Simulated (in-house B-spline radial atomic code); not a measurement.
Successive ionisation energies of moscovium; each step leads to the configuration of the next row (after the last: [Ar] 3d6). Dirac energy differences include first-order Breit, QED and recoil terms. NIST's values go from ground level to ground level; the uncertainty of those that are theory runs from under 0.1 % in few-electron ions to several per cent in heavy many-electron ones. Computed with a B-spline radial code for spherical atoms: Dirac-Hartree-Fock, average of the configuration, finite nuclei.

For ions that NIST doesn't list, the configuration is carried over from the isoelectronic series.

| ion | configuration | ionisation energy (eV) | highest orbital | largest mean radius (bohr) |
| --- | --- | --- | --- | --- |
| Mc86+ | [Ar] 3d10 4s1 | 8859.9 | 4s1/2 | 0.19927 |
| Mc87+ | [Ar] 3d10 | ? | ? | ? |
| Mc88+ | [Ar] 3d9 | ? | ? | ? |
| Mc89+ | [Ar] 3d8 | 13783.2 | 3d5/2 | 0.11375 |
| Mc90+ | [Ar] 3d7 | 14017.0 | 3d5/2 | 0.11333 |

Q: Fill in the row of Mc87+.

A: ionisation energy (eV): 13320.7; highest orbital: 3d5/2; largest mean radius (bohr): 0.11459.

Q: Fill in the row of Mc88+.

A: ionisation energy (eV): 13551.1; highest orbital: 3d5/2; largest mean radius (bohr): 0.11417.

Q: Where is the largest jump?

A: From Mc86+ to Mc87+, by a factor of 1.50 (8859.9 to 13321 eV); the highest orbital goes from 4s1/2 to 3d5/2.

Run times: 6 timed runs behind this took 0.32 to 0.51 s of wall time each (median 0.47 s), on one thread (processor not recorded).
